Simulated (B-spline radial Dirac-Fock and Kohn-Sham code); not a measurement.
**Subshell cross sections of No, photon energy 100 eV**

System: neutral nobelium, configuration [Rn] 5f14 7s2.

Input of the calculation (task.json; shells as n, l, electrons):

```json
{"items": [{
  "Z": 102,
  "q": 0,
  "cfg": [[1, 0, 2], [2, 0, 2], [2, 1, 6], [3, 0, 2], [3, 1, 6], [3, 2, 10], [4, 0, 2], [4, 1, 6], [4, 2, 10], [4, 3, 14], [5, 0, 2], [5, 1, 6], [5, 2, 10], [5, 3, 14], [6, 0, 2], [6, 1, 6], [7, 0, 2]],
  "A": 259,
  "rrms": 5.8989,
  "do": ["binding", "quiet", "photo", "scan"],
  "hv": [21.22, 40.81, 60, 80, 100, 150, 200, 300, 400, 600, 800, 1000, 1253.6, 1486.9, 2000, 2984.4, 4000, 5414.7, 6000, 8047.8, 9251.7, 12000, 15000, 17479.3, 22162.9, 30000, 40000, 59318.2, 80000, 100000, 150000, 200000]
}]}
```

Run with: `python xray_run.py task.json out`

Model: independent-particle photoionisation in a Dirac-Hartree-Slater potential with a Latter tail, all multipoles, thresholds from Dirac-Fock ΔSCF. Program: a radial atomic solver. The asymmetry parameter β is from the dipole term alone. Kinetic energies are from the vacuum level.

| subshell | electrons | binding (eV) | kinetic (eV) | σ (kb) | β |
| --- | --- | --- | --- | --- | --- |
| 5f5/2 | 6 | 10.21 | 89.79 | 9500 | 0.34 |
| 5f7/2 | 8 | 7.95 | 92.05 | 12400 | 0.36 |
| 6s | 2 | 72.35 | 27.65 | 199 | -0.33 |
| 6p1/2 | 2 | 43.76 | 56.24 | 700 | 1.80 |
| 6p3/2 | 4 | 26.48 | 73.52 | 317 | 0.91 |
| 7s | 2 | 5.47 | 94.53 | 11.1 | -0.76 |

Branching ratios of the spin-orbit partners (statistical value in brackets): 5f 1.30 (1.33), 6p 0.45 (2.00).

At such low photon energies correlation between channels can change these cross sections by tens of per cent.
